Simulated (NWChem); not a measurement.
C3H3FO; SMILES FC1=CCO1

```xyz
8

F     -0.0264    -1.7664     0.0000
C      0.0999    -0.4582     0.0000
C      1.0737     0.4563     0.0000
C     -0.0597     1.4615     0.0000
O     -1.0212     0.3177     0.0000
H      2.1494     0.4855     0.0000
H     -0.2130     2.0564    -0.9037
H     -0.2130     2.0564     0.9037
```
Atoms are numbered in this order, from 1.

Results from NWChem. The geometry was optimised at B3LYP/6-31G* (spherical d). Total energies compare along this basis series because the functional is fixed.

```csv
level,basis functions,energy (Ha),highest occupied level (eV),orbital gap (eV),dipole (D)
PBE/pcseg-1,85,-290.7431,-5.59,5.49,2.00
PBE/aug-pcseg-1,142,-290.7604,-5.65,5.21,2.05
PBE/pcseg-2,192,-290.9187,-5.64,5.44,2.01
PBE/STO-3G,28,-286.8946,-2.27,5.53,0.60
PBE/def2-SVP,85,-290.5794,-5.41,5.48,1.79
```
